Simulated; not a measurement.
Reactions of CdFH₂N (`[NH2][Cd][F]`).

Calculated with an electronic-structure code (gas phase, PBE0-D4/def2-TZVP geometries, no zero-point term in ΔE). CBS: MP2 limit from def2 TZ/QZ plus the TZ coupled-cluster correction, frozen cores. This one scheme is used for every species. Functionals use def2-TZVPP. B3LYP here is the variant with VWN-RPA as its local correlation; programs differ in this. Elements past krypton have def2 core potentials. For Br, Cd, Ge outer-core shells are correlated without core-valence functions, which leaves a few kJ/mol of doubt a bond. Scalar relativity is left out up to krypton. One conformer a species, not always the lowest.

| reaction | B3LYP-D4 (kcal/mol) | ωB97M-V (kcal/mol) | B2PLYP (kcal/mol) | CCSD/CBS(def2) (kcal/mol) | CCSD(T)/CBS(def2) (kcal/mol) |
| --- | --- | --- | --- | --- | --- |
| `[NH2][Cd][F]` + `CC(C)[Si]Cl` → `C[CH](C)[Cd][NH2]` + `F[Si]Cl` | -26.3 | -26.8 | -28.3 | -25.7 | -26.2 |
| `[NH2][Cd][F]` + `CCB(O)O` → `C[CH2][Cd][F]` + `NB(O)O` | -20.5 | -19.4 | -20.3 | -19.3 | -19.0 |
| `[NH2][Cd][F]` + `FB(Br)Br` → `[F][Cd][F]` + `NB(Br)Br` | -7.7 | -8.1 | -6.7 | -8.7 | -7.9 |
| `[NH2][Cd][F]` + `C[S][Cd][OH]` → `C[S][Cd][F]` + `[NH2][Cd][OH]` | 0.0 | 0.0 | 0.1 | 0.0 | 0.0 |
| `[NH2][Cd][F]` + `[Cl][Ge][Br]` → `[F][Cd][Br]` + `[NH2][Ge][Cl]` | -20.3 | -23.3 | -21.4 | -24.6 | -23.2 |
| `[NH2][Cd][F]` + `CC(C)Br` → `[NH2][Cd][Br]` + `CC(C)F` | -20.5 | -22.0 | -20.7 | -21.0 | -19.8 |
| `[NH2][Cd][F]` + `CS[SiH2][SiH2]S` → `[F][Cd][SH]` + `CS[SiH2][SiH2]N` | -19.3 | -20.3 | -19.5 | -20.9 | -19.4 |
| `[NH2][Cd][F]` + `Cc1cccc(O)c1` → `[CH3][Cd][F]` + `Nc1cccc(O)c1` | -0.9 | -0.5 | 0.0 | 1.6 | 1.6 |
| `[NH2][Cd][F]` + HBr → `[F][Cd][Br]` + NH₃ | -34.9 | -36.2 | -34.6 | -37.3 | -36.0 |
| `[NH2][Cd][F]` + `N[SiH](Cl)[GeH3]` → `[NH2][Cd][NH2]` + `F[SiH](Cl)[GeH3]` | -4.3 | -4.7 | -5.9 | -5.1 | -5.5 |

Largest T1 diagnostic: 0.018, for `[F][Cd][F]`.

Wall-clock times of runs on species here (2 to 16 atoms): PBE0-D4/def2-TZVPP single point (30 runs), 0.46 to 15 s each on 2 to 4 threads, plus one NVIDIA H100 GPU for 3 of the runs; PBE0-D4/def2-TZVP vibrational analysis (26 runs), 3.5 s to 4.5 min each on 2 to 4 threads, plus one NVIDIA H100 GPU for 2 of the runs. They ran on various AMD EPYC, Arm Neoverse and Intel Xeon processors (where recorded). Some hosts and some GPUs were shared, so the times are rough. The program was a development build.
